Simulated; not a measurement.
The numbers below are computed, except where a source is named.
Ionisation ladder of phosphorus, from P to P14+. Each ion is in the ground configuration listed by NIST, and IE = E(next ion) - E(this ion), with E = 0 for the bare nucleus. Level of theory: Dirac Kohn-Sham, BLYP, spin-unpolarised, spherical densities, finite nucleus; open shells fill j = l - 1/2 first; Fermi nuclear charge, rms radius 3.1889 fm (a radial shooting solver on a logarithmic mesh with Libxc functionals).

P: configuration [Ne] 3s2 3p3; E (hartree) -342.07865; IE, Delta-SCF (eV) 9.542; <r> HOMO (bohr) 2.39; IE, NIST (eV) 10.487; kind exp.; error (eV) -0.945
P+: configuration [Ne] 3s2 3p2; E (hartree) -341.72800; IE, Delta-SCF (eV) 19.047; <r> HOMO (bohr) 2.14; IE, NIST (eV) 19.769; kind semi-emp.; error (eV) -0.722
P2+: configuration [Ne] 3s2 3p1; E (hartree) -341.02802; IE, Delta-SCF (eV) 29.724; <r> HOMO (bohr) 1.97; IE, NIST (eV) 30.203; kind exp.; error (eV) -0.478
P3+: configuration [Ne] 3s2; E (hartree) -339.93568; IE, Delta-SCF (eV) 52.071; <r> HOMO (bohr) 1.67; IE, NIST (eV) 51.444; kind exp.; error (eV) +0.627
P4+: configuration [Ne] 3s1; E (hartree) -338.02210; IE, Delta-SCF (eV) 65.406; <r> HOMO (bohr) 1.60; IE, NIST (eV) 65.025; kind exp.; error (eV) +0.381
P5+: configuration [Ne]; E (hartree) -335.61847; IE, Delta-SCF (eV) 221.60; <r> HOMO (bohr) 0.479; IE, NIST (eV) 220.43; kind semi-emp.; error (eV) +1.2
P6+: configuration [He] 2s2 2p5; E (hartree) -327.47493; IE, Delta-SCF (eV) 267.44; <r> HOMO (bohr) 0.460; IE, NIST (eV) 263.6; kind semi-emp.; error (eV) +3.9
P7+: configuration [He] 2s2 2p4; E (hartree) -317.64651; IE, Delta-SCF (eV) 316.10; <r> HOMO (bohr) 0.442; IE, NIST (eV) 309.6; kind semi-emp.; error (eV) +6.5
P8+: configuration [He] 2s2 2p3; E (hartree) -306.03008; IE, Delta-SCF (eV) 367.41; <r> HOMO (bohr) 0.426; IE, NIST (eV) 372.3; kind semi-emp.; error (eV) -4.9
P9+: configuration [He] 2s2 2p2; E (hartree) -292.52812; IE, Delta-SCF (eV) 422.55; <r> HOMO (bohr) 0.410; IE, NIST (eV) 424.4; kind semi-emp.; error (eV) -1.8
P10+: configuration [He] 2s2 2p1; E (hartree) -276.99960; IE, Delta-SCF (eV) 478.66; <r> HOMO (bohr) 0.397; IE, NIST (eV) 479.44; kind semi-emp.; error (eV) -0.8
P11+: configuration [He] 2s2; E (hartree) -259.40902; IE, Delta-SCF (eV) 561.79; <r> HOMO (bohr) 0.443; IE, NIST (eV) 560.6; kind semi-emp.; error (eV) +1.2
P12+: configuration [He] 2s1; E (hartree) -238.76362; IE, Delta-SCF (eV) 609.76; <r> HOMO (bohr) 0.436; IE, NIST (eV) 611.74; kind theory; error (eV) -2.0
P13+: configuration [He]; E (hartree) -216.35526; IE, Delta-SCF (eV) 2838.6; <r> HOMO (bohr) 0.102; IE, NIST (eV) 2816.9; kind theory; error (eV) +21.7
P14+: configuration 1s1; E (hartree) -112.03932; IE, Delta-SCF (eV) 3048.7; <r> HOMO (bohr) 0.100; IE, NIST (eV) 3069.8; kind theory; error (eV) -21.1

Reference values: NIST Atomic Spectra Database (exp. = measured, semi-emp. = semi-empirical, theory = theoretical value adopted there). The ionisation energy per charge of the ion left behind rises most, in proportion, at P13+ ([He]), from 46.905 to 202.76 eV. Against the entries that are not theoretical the mean signed error is -0.8 % and the largest -9.0 %. Spin polarisation and multiplet splitting are left out, so open shells lie too high by an amount that depends on their filling.

Beside tabulated values, note that spin-unpolarised runs miss the spin-polarisation part of the exchange energy of open shells.

Time and hardware: 15 timed runs behind this needed 0.03 to 0.09 s of wall time each (median 0.05 s), on one thread (processor not recorded).
